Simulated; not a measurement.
Initial-state core-level shifts of the dubnium ion Db+ when its valence configuration changes from [Rn] 5f14 6d2 7s2. All-electron calculation, scalar-relativistic Kohn-Sham, PBE, spin-unpolarised, spherical densities, finite nucleus; Fermi nuclear charge, rms radius 5.96 fm (estimated from 0.836 A^(1/3) + 0.57 fm). Program: a radial shooting solver on a logarithmic mesh with Libxc functionals. Shifts are changes of the shell-averaged eigenvalues in eV (positive: less bound); the change of the density at the nucleus, which sets a Mossbauer isomer shift, is in e/bohr^3, on a base of 2.137e+07.

valence                    1s       2s       3p       5p  density at nucleus
5f14 6d1 7s2 7p1       -3.558   -3.624   -3.593   -3.590                +155
5f12 6d2 7s2 7p2      -21.581  -22.448  -23.433  -21.951               +1244
5f14 6d2.5 7s1.5       +0.732   +0.771   +0.760   +0.760                -385
5f12 6d3 7s1 7p2      -19.584  -20.340  -21.368  -19.924                +209
5f14 6d2 7s1 7p1       -1.936   -1.915   -1.914   -1.915                -675
5f14 6d1 7s1 7p2       -5.448   -5.496   -5.460   -5.458                -586
5f12 6d2.5 7s1.5 7p2  -20.571  -21.381  -22.388  -20.927                +716
5f12 6d3 7s0.5 7p2.5  -20.488  -21.233  -22.261  -20.817                -241
5f13 6d3 7s2           -6.886   -7.225   -7.727   -7.094                +437

Run times: 10 timed runs behind this needed 0.19 to 0.2 s of wall time each (median 0.19 s), on one thread (processor not recorded).
